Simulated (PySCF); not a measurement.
# Finite-field polarisability of N⁺ (nitrogen, charge +1)

[He] 2s2 2p2, high-spin 3P determinant. Calculation: PySCF 2.14, in aug-cc-pCVTZ-DK with one added diffuse shell each of s, p, d, f type (8s7p5d3f, 75 functions); scalar relativity by spin-free X2C-1e. Frozen: 1s2. Energy changes in a uniform field (μhartree):

| axis | F (au) | HF | MP2 | CCSD | CCSD(T) |
| --- | --- | --- | --- | --- | --- |
| x | 0.0071 | -100.597 | -90.850 | -92.094 | -92.212 |
| x | 0.0142 | -402.383 | -363.512 | -368.431 | -368.902 |
| y | 0.0072 | -101.044 | -96.785 | -95.660 | -95.711 |
| y | 0.0144 | -404.227 | -387.221 | -382.714 | -382.920 |

By symmetry the remaining axis equals y.

Task: Derive α along x at CCSD(T) from the two fields.

Result: With ΔE = −αF²/2 − γF⁴/24, α = −(16 ΔE(F) − ΔE(2F))/(6F²) = 3.658 bohr³.

Task: And the mean polarisability at each level?

Result: The components xx, yy, zz at CCSD(T) are 3.658, 3.692, 3.692, the third axis being equal by symmetry to one of the two computed. Means: HF 3.929, MP2 3.691, CCSD 3.678, CCSD(T) 3.681 bohr³.
